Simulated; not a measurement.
A set of 12 reactions (ligand exchange), with CCSD(T)/CBS values in kJ/mol:

```tsv
reaction	ΔE
`NB(O[SiH3])O[SiH3]` + `O[SiH3]` → `[SiH3]OB(O[SiH3])O[SiH3]` + NH₃	-41.7
`[CH3][Al]([SH])[Br]` + HCl → `[CH3][Al]([SH])[Cl]` + HBr	0.7
`[NH2][Ga]([F])[C]1(F)BN1` + HCl → `[NH2][Ga]([F])[Cl]` + `FC1BN1`	-119.3
`FB(F)[SiH3]` + H–F → `FB(F)F` + SiH₄	-158.1
`[NH]=[Mo](=[NH])([NH2])[OH]` + H–F → `[NH]=[Mo](=[NH])([OH])[F]` + NH₃	-52.3
`B[S][GaH][SiH3]` + `C[SiH](N)Cl` → `BN[SiH](C)Cl` + `[SiH3][GaH][SH]`	-51.0
`[CH3][AlH][NH][SiH2]C` + `B[SeH]` → `B[Se][AlH][CH3]` + `C[SiH2]N`	-19.0
`[SiH3][Ga]1[O][SiH2][S]1` + `[OH][Ga]([OH])[Cl]` → `[OH][Ga]([Cl])[O][SiH3]` + `[O]1[SiH2][S][GaH]1`	-65.5
`O[SiH](O)/C=C\[SiH2]F` + `CO[SiH](F)S` → `CO[SiH](F)S[SiH2]F` + `C=C[SiH](O)O`	-68.3
`CO[SiH](N)O[SiH3]` + HCl → `CO[SiH](Cl)O[SiH3]` + NH₃	-43.1
`O[SiH](S)[SiH2][SiH3]` + NH₃ → `N[SiH](O)[SiH2][SiH3]` + H₂S	5.0
`O[Si](O)(F)[SeH]` + H–F → `O[Si](O)(F)F` + H₂Se	-93.5
```

Computed with an electronic-structure code on PBE0-D4/def2-TZVP structures; ΔE is electronic, products minus reactants. CCSD(T)/CBS is the MP2 limit (def2-TZVPP, def2-QZVPP) plus CCSD(T) − MP2 in def2-TZVPP, frozen cores. This one scheme is used for every species. DFT in def2-TZVPP. Elements past krypton have def2 core potentials. For Br, Ga, Mo, Se outer-core shells are correlated without core-valence functions, which leaves a few kJ/mol of doubt a bond. Scalar relativity is left out up to krypton. One conformer a species, not always the lowest. Close contacts that the SMILES don't draw, and that count in the energies: H···Al 1.94 Å in `B[Se][AlH][CH3]`.

Task: Give the mean, mean absolute and largest difference (level minus CCSD(T)/CBS, kJ/mol) for: PBE-D4, PBE0-D4, ωB97X-V, B2PLYP, r2SCAN, PBE0, HF/def2-TZVPP, SCS-MP2/def2-TZVPP, CCSD(T)/def2-TZVPP, HF/def2-QZVPP, MP2/def2-QZVPP, SCS-MP2/def2-QZVPP, HF/CBS(def2), CCSD/CBS(def2). (An estimate is asked.)

Result: Computed: 
```tsv
level	mean	mean absolute	largest
PBE-D4	4.1	7.8	21.6
PBE0-D4	1.4	4.7	11.8
ωB97X-V	-2.2	4.5	-15.9
B2PLYP	-3.4	6.0	-12.3
r2SCAN	-3.4	4.8	-19.2
PBE0	0.1	4.7	12.3
HF/def2-TZVPP	-12.8	17.5	-37.4
SCS-MP2/def2-TZVPP	-3.4	5.4	-14.3
CCSD(T)/def2-TZVPP	-1.2	3.6	7.3
HF/def2-QZVPP	-13.6	18.4	-37.5
MP2/def2-QZVPP	-1.0	3.2	-7.8
SCS-MP2/def2-QZVPP	-3.1	4.2	-13.1
HF/CBS(def2)	-13.7	18.5	-37.6
CCSD/CBS(def2)	-1.4	2.3	-4.7
```

The largest T1 diagnostic in the set is 0.022, for `[NH]=[Mo](=[NH])([OH])[F]` (customary mark 0.02).

CCSD(T)/CBS is a level of theory with its own doubt, and the functionals carry their triple-zeta basis error, so these figures describe this set and don't rank the functionals.

Wall times of runs on species here (2 to 16 atoms): PBE-D4/def2-TZVPP single point (41 runs), 0.2 to 11 s each on 2 to 4 threads, plus one NVIDIA H100 GPU for 9 of the runs; wB97X-V/def2-TZVPP single point (41 runs), 0.4 to 14 s each on 2 to 4 threads, plus one NVIDIA H100 GPU for 9 of the runs; MP2/def2-QZVPP single point (32 runs), 4.3 to 36 s each on 2 to 4 threads, plus one NVIDIA H100 GPU for 11 of the runs; PBE0-D4/def2-TZVP vibrational analysis (32 runs), 1.2 s to 2.8 min each on 2 to 4 threads, plus one NVIDIA H100 GPU for 5 of the runs. They ran on various AMD EPYC, Arm Neoverse and Intel Xeon processors (where recorded). Some hosts and some GPUs were shared, so the times are rough. The program was a development build.
